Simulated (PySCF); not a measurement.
C₂H₅BO₃. Atoms are numbered in the order given.

```xyz
11

B     -0.4132     0.9910     1.0269
H     -1.3154     1.5946     0.5161
O      0.3216     0.0311     0.3456
C     -0.0734    -0.5068    -0.8431
C      1.0765    -1.1610    -1.5457
O     -1.2017    -0.4660    -1.2346
H      0.7332    -1.6144    -2.4816
H      1.5232    -1.9256    -0.8931
H      1.8592    -0.4149    -1.7489
O     -0.0494     1.2714     2.2907
H      0.6823     0.7191     2.5923
```

Geometry optimised at PBE0-D3(BJ)/def2-SVP. This is a generated structure with no PubChem entry under its InChIKey; it may be hypothetical. The values are those of a single conformer.

Method: ωB97X/def2-TZVP (PySCF).

Atomic charges (e):

```csv
atom,meta-Löwdin,IAO,Löwdin
B1,0.38,0.43,-0.69
H2,0.01,0.00,0.06
O3,-0.41,___,0.37
C4,0.56,0.57,-0.45
C5,-0.38,-0.47,-0.26
O6,-0.43,-0.44,0.15
H7,0.14,___,0.14
H8,0.14,___,0.14
H9,0.14,___,0.14
O10,-0.50,___,0.20
H11,0.35,___,0.21
```

Q: Complete the blanks. (The exact figures need the calculation; the answer reports its results.)

A: 
- O3, IAO: -0.44
- H7, IAO: 0.17
- H8, IAO: 0.17
- H9, IAO: 0.17
- O10, IAO: -0.54
- H11, IAO: 0.37

Computed Mayer and Wiberg (Löwdin basis) orders of the bonds:
```csv
bond,Mayer,Wiberg
B1–H2,1.00,0.90
B1–O3,1.06,1.69
O3–C4,1.05,1.50
C4–C5,0.97,1.26
C4–O6,2.07,2.71
C5–H7,0.98,0.90
C5–H8,0.95,0.88
C5–H9,0.95,0.88
B1–O10,1.39,2.09
O10–H11,0.87,0.93
```
